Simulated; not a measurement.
Valence configurations of neutral darmstadtium (all share [Rn]). Method: Dirac Kohn-Sham, PBEsol, spin-unpolarised, spherical densities, point nucleus; open shells fill j = l - 1/2 first; computed with a radial shooting solver on a logarithmic mesh with Libxc functionals. Energies are relative to 5f14 6d9 7s1; eigenvalues in eV.

| valence | E (eV) | e(5f5/2) | e(5f7/2) | e(6d3/2) | e(6d5/2) | e(7p1/2) |
|---|---|---|---|---|---|---|
| 5f14 6d9 7s1 | 0.000 | -57.569 | -52.216 | -7.217 | -4.817 | - |
| 5f13 6d9 7s1 7p1 | 53.791 | -66.461 | -60.964 | -10.321 | -7.526 | -3.243 |
| 5f13 6d9 7s2 | 47.418 | -65.139 | -59.643 | -9.138 | -6.392 | - |
| 5f13.5 6d9.5 7s1 | 24.352 | -60.614 | -55.190 | -7.703 | -5.178 | - |
| 5f14 6d8 7s2 | -3.196 | -58.899 | -53.545 | -8.054 | -5.561 | - |
| 5f14 6d10 | 3.480 | -56.384 | -51.032 | -6.480 | -4.167 | - |
| 5f14 6d9 7p1 | 5.974 | -58.845 | -53.492 | -8.359 | -5.907 | -2.982 |
| 5f14 6d8 7s1 7p1 | 2.982 | -60.196 | -54.841 | -9.198 | -6.653 | -3.209 |
| 5f14 6d7 7s1 7p2 | 6.901 | -62.881 | -57.523 | -11.150 | -8.461 | -4.060 |
| 5f13.5 6d9 7s1.5 | 22.862 | -61.297 | -55.872 | -8.139 | -5.567 | - |

A standard periodic table (an extrapolation for this element) lists [Rn] 5f14 6d9 7s1 as the ground configuration; this level of theory puts 5f14 6d8 7s2 lower, by 3.196 eV. The energies are those of spherical spin-averaged densities, not of single terms.

Time and hardware: 10 timed runs behind this took 0.3 to 0.33 s of wall time each (median 0.31 s), on one thread (processor not recorded).
